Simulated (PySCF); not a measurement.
Trends in electronic spectra. Computed with PySCF, TDDFT CAM-B3LYP/def2-SVPD, vertical, gas phase, core orbitals frozen in the response. Geometries: GFN2-xTB; one conformer of each isolated species. Triplets are in the Tamm–Dancoff approximation. 'Strongest' means the level of largest summed f among the lowest 8 singlets; it needn't be the same kind of state in each.

**Question.** Rank by computed HOMO–LUMO gap, highest first.
A. `C=NC1=CC=C(C#N)C=C1`
B. `[SiH2](C#N)C[SiH3]`
C. `c1(C(=C(F)F)F)occc1`
D. `N[SiH2][Si@@H]([SiH3])[SiH2]O`
E. `C=CC/P=C(/C)F`
F. `O=C[C@H]1CC(=O)[SiH2]C1=O`
G. `C#Cc1cnncc1C=C`
H. `[SiH2](N)[SiH2]C#C`

**Answer.** B (10.90 eV), H (9.23 eV), D (8.56 eV), E (7.80 eV), C (7.62 eV), A (7.38 eV), F (7.06 eV), G (6.92 eV).

```csv
SMILES,gap (eV),α (au),HOMO (eV),LUMO (eV),f (strongest),S1 mainly
N#C[SiH2]C[SiH3],10.90,79.1,-10.54,0.36,0.07,H-4→L+1 (15%)
C#C[SiH2][SiH2]N,9.23,84.8,-8.78,0.45,0.05,H→L (89%)
N[SiH2][Si@@H]([SiH3])[SiH2]O,8.56,127.7,-8.61,-0.05,0.08,H→L (80%)
C=CC/P=C(/C)F,7.80,89.0,-8.04,-0.24,0.22,H-1→L (56%)
FC(F)=C(F)c1ccco1,7.62,78.3,-7.70,-0.07,0.49,H→L (98%)
C=Nc1ccc(C#N)cc1,7.38,108.9,-8.26,-0.88,0.57,H→L (66%)
O=C[C@H]1CC(=O)[SiH2]C1=O,7.06,87.4,-8.28,-1.22,0.04,H→L (64%)
C#Cc1cnncc1C=C,6.92,108.7,-8.20,-1.28,0.40,H→L (91%)
```

H and L stand for HOMO and LUMO.

- `N#C[SiH2]C[SiH3]`: Löwdin shares by element: HOMO silicon 32%, carbon 31% or more, hydrogen 10% or more (atoms not listed hold the other 27%); LUMO carbon 24%, silicon 23% or more, nitrogen 13% (atoms not listed hold the other 40%).
- `C#C[SiH2][SiH2]N`: Löwdin shares by element: HOMO nitrogen 51%, silicon 16% or more, hydrogen 15% or more (atoms not listed hold the other 18%); LUMO silicon 48%, carbon 20% (atoms not listed hold the other 32%).
- `N[SiH2][Si@@H]([SiH3])[SiH2]O`: Löwdin shares by element: HOMO nitrogen 56%, hydrogen 16% or more, silicon 16% or more; LUMO silicon 54% or more, oxygen 10% (atoms not listed hold the other 36%).
- `C=CC/P=C(/C)F`: Löwdin shares by element: HOMO carbon 45% or more, phosphorus 33% (atoms not listed hold the other 22%); LUMO carbon 38% or more, phosphorus 38%, fluorine 7% (atoms not listed hold the other 17%).
- `FC(F)=C(F)c1ccco1`: Löwdin shares by element: HOMO carbon 60% or more (atoms not listed hold the other 40%); LUMO carbon 56% or more (atoms not listed hold the other 44%).
- `C=Nc1ccc(C#N)cc1`: Löwdin shares by element: HOMO carbon 36% or more, nitrogen 22% or more (atoms not listed hold the other 42%); LUMO carbon 40% or more, nitrogen 15% or more (atoms not listed hold the other 45%).
- `O=C[C@H]1CC(=O)[SiH2]C1=O`: Löwdin shares by element: HOMO oxygen 50% or more, carbon 13% or more, silicon 13% (atoms not listed hold the other 23%); LUMO oxygen 32% or more, carbon 32% or more (atoms not listed hold the other 37%).
- `C#Cc1cnncc1C=C`: Löwdin shares by element: HOMO nitrogen 77%, carbon 15% or more; LUMO carbon 43% or more, nitrogen 12% or more (atoms not listed hold the other 45%).

Timing: 8 timed runs behind this (TDDFT CAM-B3LYP/def2-SVPD; inputs of 12 to 17 atoms) needed 34 s to 2.6 min of wall time each (median 60 s), on one thread of various Arm Neoverse and Intel Xeon processors (where recorded). Some hosts were shared with other jobs, which can slow a run.
